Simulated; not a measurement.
Consider the formal exchange of groups at a C–Si bond: `C=C[SiH2][Si](O)(O)F` + `CBCl` → `C=CB(C)Cl` + `O[Si](O)(F)[SiH3]`.

Gas-phase electronic energies from the program, PBE0-D4/def2-TZVP geometries. CCSD(T)/CBS is the MP2 limit (def2-TZVPP, def2-QZVPP) plus CCSD(T) − MP2 in def2-TZVPP, frozen cores. DFT in def2-TZVPP. B3LYP here is the variant with VWN-RPA as its local correlation; programs differ in this. One conformer a species, not always the lowest.

Problem. Is it downhill or uphill in electronic energy at CCSD(T)/CBS, and by how much? (An estimate is asked.)

Solution. The program gave: Downhill: ΔE = -6.2 kcal/mol.

Problem. What do these levels give: PBE-D4, ωB97M-V, B2PLYP, PBE, r2SCAN, B3LYP, HF/def2-TZVPP, MP2/def2-TZVPP, CCSD(T)/def2-TZVPP, MP2/def2-QZVPP, SCS-MP2/def2-QZVPP, HF/CBS(def2)? (Best estimate.)

Solution. The calculation gave: PBE-D4 -6.3, ωB97M-V -6.1, B2PLYP -6.6, PBE -6.7, r2SCAN -6.9, B3LYP -6.8, HF/def2-TZVPP -6.8, MP2/def2-TZVPP -6.4, CCSD(T)/def2-TZVPP -6.3, MP2/def2-QZVPP -6.4, SCS-MP2/def2-QZVPP -6.2, HF/CBS(def2) -6.8 kcal/mol.

Largest T1 diagnostic among the species: 0.013.

Wall times of runs on species here: PBE0-D4/def2-TZVP vibrational analysis (3 runs), 52 s to 2 min each. They ran on 2 to 4 threads of Arm Neoverse V2 (where recorded). Some shared hosts; development build.
